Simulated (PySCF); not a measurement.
Constitutional and geometric isomers with formula H8N2Si2. All species are isolated molecules in the gas phase. One relaxed conformer stands for each flexible species; it need not be the lowest. Strings in code marks are SMILES.

The HOMO–LUMO gap from two functionals at the same geometries (PBE0-D4/def2-TZVP), both in PySCF: PBE-D3(BJ)/def2-TZVP and PBE0-D4/def2-TZVP. 

| species | PBE-D3(BJ)/def2-TZVP (eV) | PBE0-D4/def2-TZVP (eV) |
|---|---|---|
| `N[SiH2]N[SiH3]` | 5.57 | 7.76 |
| `N[SiH2][SiH2]N` | 4.76 | 6.94 |
| `N[SiH](N)[SiH3]` | 5.00 | 7.24 |

Over these rows, drawn at random from the members with no instability flagged (it was tested for open shells, ions and some series alone), PBE minus PBE0-D4: mean -2.20 eV, from -2.24 eV to -2.18 eV.
